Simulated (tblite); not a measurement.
Species: C₅H₆F₂OS (charge +1 and doublet state).
Cartesian coordinates in Å at the GFN2-xTB level; atoms count from 1:
```
atom  x, y, z in Å
O1     0.5506   -1.8967    1.2816
S2     0.2340   -1.4408   -0.0301
C3     0.7946    0.2749   -0.2873
C4     2.2721    0.3921   -0.1930
F5     2.7620   -0.8799   -0.3437
C6    -0.2092    1.0651   -0.6313
C7    -1.5825    0.4646   -0.7547
C8    -1.6349   -0.8965   -0.1029
F9    -1.9937   -0.8416    1.1861
H10    2.5900    0.7494    0.7968
H11    2.7097    1.0179   -0.9784
H12   -0.1085    2.1279   -0.8024
H13   -2.3029    1.1225   -0.2522
H14   -1.8675    0.4184   -1.8092
H15   -2.2180   -1.6694   -0.6069
```

All values are computed: GFN2-xTB (tblite) harmonic vibrations without scaling, gas phase. Errors from tens to a few hundred cm⁻¹ against measured bands are possible. One conformer, not necessarily the lowest. Open shells enter through the occupations alone, without spin polarisation, and single modes of such species can be off by tens of per cent.

Harmonic wavenumbers (cm⁻¹): 44.2, 70.7, 122.1, 185.0, 197.1, 209.0, 304.3, 367.4, 413.2, 447.4, 488.9, 540.7, 593.6, 670.1, 795.6, 893.6, 926.8, 948.7, 980.1, 1024.4, 1030.9, 1083.7, 1103.4, 1139.1, 1158.5, 1176.2, 1208.6, 1253.6, 1261.2, 1270.1, 1376.3, 1383.3, 1657.9, 2901.5, 2933.8, 2949.1, 2971.7, 2979.8, 3063.8.

A = 2438, B = 1199, C = 900.2 MHz; mass 152.011 u (most abundant isotopes); point group C1, symmetry number 1; spin multiplicity 2.

Question: Zero-point energy?

Answer: Half the sum of the wavenumbers: 22063 cm⁻¹ = 63.08 kcal/mol.

Question: Entropy at 273.15 K, 1 bar (ideal gas, RRHO, classical rotation)?

Answer: Translation 40.56, rotation 28.93, vibration 24.04, spin (R ln 2) 1.38: S = 94.9 cal/(mol K).

Question: And Cp and H(273.15 K) − H(0)?

Answer: Cp = 32.97 cal/(mol K), of which vibrations give 25.02 (their classical limit is 39 R = 77.5); H(273.15 K) − H(0) = 5.65 kcal/mol without the zero-point energy, 3.48 from vibrations.

Question: How do the functions run with temperature in this model?

Answer: 
| T (K) | S (cal/(mol K)) | Cp (cal/(mol K)) | H − H(0) (kcal/mol) | G − H(0) (kcal/mol) | ln q(vib) |
| --- | --- | --- | --- | --- | --- |
| 100 | 70.7 | 17.7 | 1.25 | -5.81 | 1.60 |
| 200 | 85.7 | 26.6 | 3.47 | -13.66 | 3.96 |
| 300 | 98.1 | 35.3 | 6.57 | -22.87 | 6.32 |
| 500 | 119.9 | 50.2 | 15.21 | -44.72 | 10.93 |
| 800 | 146.6 | 63.2 | 32.43 | -84.85 | 17.41 |
| 1000 | 161.3 | 68.4 | 45.63 | -115.68 | 21.36 |

q(vib) and H(0) count from the zero-point level.

Question: Blend soft modes into free rotors: weight 1/[1 + (100 cm⁻¹/ν̃)⁴] for the oscillator and the rest for a rotor with moment μB/(μ + B), μ = h/(8π²ν), B = 10⁻⁴⁴ kg m². What vibrational entropy results?

Answer: 22.03 cal/(mol K) in place of 24.04, which changes −T·S at 273.15 K by +0.55 kcal/mol.

Question: Which modes carry the vibrational entropy at 273.15 K?

Answer: 44.2 cm⁻¹: 4.89; 70.7 cm⁻¹: 3.96; 122.1 cm⁻¹: 2.90; 185.0 cm⁻¹: 2.12; 197.1 cm⁻¹: 2.00; 209.0 cm⁻¹: 1.89 cal/(mol K); the other 33 give 6.29 together.

Hindered rotation and anharmonicity are outside this model. Other conformers, if any are populated, would add a mixing term that is left out. The structure is chiral; the term R ln 2 for an equal mix with its mirror image is left out.

Timing: the GFN2-xTB harmonic vibrations run behind this (15 atoms in its input) needed 0.82 s of wall time on one thread of Arm Neoverse N1, with a peak memory of 0.18 GiB. The host was shared with other jobs.
